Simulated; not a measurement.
Consider the ligand exchange at the Si–C bond: `BOC(=C)[SiH3]` + PH₃ → `[SiH3]P` + `BOC=C`.

Isolated molecules relaxed with PBE0-D4/def2-TZVP; ΔE leaves out vibrations. CCSD(T)/CBS is the MP2 limit (def2-TZVPP, def2-QZVPP) plus CCSD(T) − MP2 in def2-TZVPP, frozen cores. This one scheme is used for every species. DFT in def2-TZVPP. Each species was taken in one conformer, which may not be the lowest.

```csv
level,ΔE (kcal/mol)
PBE-D4,-7.9
ωB97M-V,-6.1
PBE,-8.8
SCS-MP2/def2-TZVPP,-6.0
```

Problem. What does CCSD(T)/CBS give? (An estimate is asked.)

Solution. The calculation gave: -6.7 kcal/mol. The listed levels differ from it by -1.2, 0.6, -2.1, 0.7 kcal/mol.

Largest T1 diagnostic among the species: 0.014.

The D4 term adds +1.4 kcal/mol with B3LYP and +0.8 kcal/mol with PBE0; it sums over pairs of atoms, weighted by their polarisabilities, and B3LYP, whose exchange is more repulsive, gets the larger term. In def2-TZVPP, CCSD(T) changes the Hartree–Fock value by +2.0 kcal/mol (the triples alone add +0.4 kcal/mol) and MP2 changes it by +2.1 kcal/mol.

B3LYP here is the variant with VWN-RPA as its local correlation; programs differ in this.

CCSD(T)/CBS has its own doubt, a few kJ/mol and more with outer-core shells, so smaller differences from it don't rank the levels.

Wall times of runs on species here (4 to 12 atoms): PBE0-D4/def2-TZVPP single point (4 runs), 0.65 to 2.8 s each; wB97M-V/def2-TZVPP single point (4 runs), 2.6 to 9 s each; CCSD(T)/def2-TZVPP single point (4 runs), 1 s to 2 min each; PBE0-D4/def2-TZVP vibrational analysis (3 runs), 8.5 to 87 s each. They ran on 2 to 4 threads of AMD EPYC 7B13 (where recorded). Some hosts were shared with other jobs. The program was a development build.
